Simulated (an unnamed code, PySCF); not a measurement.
Gas-phase reaction R1 + 0.5 R2 → P1, each structure at its B3LYP-D3(BJ)/def2-TZVP stationary point, reached from a drawn start (curvature not checked).
R1, OV (SMILES [O]=[V]) (charge 0, multiplicity 4):
```xyz
2

V     -0.0091    -0.0183    -0.7894
O      0.0091     0.0183     0.7894
```
P1, O2V (SMILES [O]=[V]=[O]) (charge 0, multiplicity 2):
```csv
atom,x (Å),y (Å),z (Å)
V,0.0039,0.0052,-0.5699
O,1.3621,-0.0062,0.2942
O,-1.3659,0.0010,0.2757
```
R2: O2 (SMILES O=O), charge 0, multiplicity 3.

```tsv
level	reaction energy (kcal/mol)	cost
HF/def2-SVP	-6.17	-
HF/def2-QZVPP	-4.95	-
SVWN5/def2-TZVPP	-84.13	×0.5
BLYP-D3(BJ)/def2-TZVPP	-77.51	×0.8
BLYP-D4/def2-TZVPP	-77.05	×0.8
revPBE-D4/def2-TZVPP	-72.21	×0.9
r2SCAN-D3(BJ)/def2-TZVPP	-70.32	×2
r2SCAN-D4/def2-TZVPP	-70.28	×2
B3LYP-D4/def2-TZVPP	-63.71	×0.8
BHLYP/def2-TZVPP	-45.11	×0.7
BHLYP-D4/def2-TZVPP	-45.25	×0.7
wB97X-V/def2-TZVPP	-62.78	×2
B2PLYP-D4/def2-TZVPP	-75.21	×1
MP2/def2-SVP	-7.05	-
MP2/CBS(def2-TZVPP, def2-QZVPP)	-15.73	-
SCS-MP2/def2-TZVPP	-19.25	-
SCS-MP2/def2-QZVPP	-20.93	-
CCSD/def2-TZVPP	-50.22	-
CCSD/def2-QZVPP	-50.91	-
CCSD(T)/CBS(def2-TZVPP, def2-QZVPP)	-59.85	×30
```

P less R. No zero-point or thermal terms; open shells are unrestricted; no spin–orbit coupling. The spin states of the d-block species are the ones drawn and need not be the lowest.

Correlated levels freeze the cores. CBS: X⁻³ extrapolation of the correlation energy, Hartree–Fock from the larger set.

Doubts at one or more of the structures used: a spin-contaminated determinant (HF/def2-SVP, HF/def2-QZVPP, MP2/def2-SVP, MP2/CBS(def2-TZVPP, def2-QZVPP), SCS-MP2/def2-TZVPP, SCS-MP2/def2-QZVPP, CCSD/def2-TZVPP, CCSD/def2-QZVPP, CCSD(T)/CBS(def2-TZVPP, def2-QZVPP)); T1 above 0.05 (CCSD/def2-TZVPP, CCSD/def2-QZVPP, CCSD(T)/CBS(def2-TZVPP, def2-QZVPP)); a doubt about the state reached (CCSD/def2-TZVPP, CCSD/def2-QZVPP, CCSD(T)/CBS(def2-TZVPP, def2-QZVPP)).

The values were computed with the unnamed code with Gaussian orbitals; PySCF for the D3/D4 terms. Each number belongs to the level named beside it.

Costs are rough ratios of core time to PBE/def2-TZVPP (about 40 s over the structures, on one shared machine); a dash marks a level with no comparable run of its own.
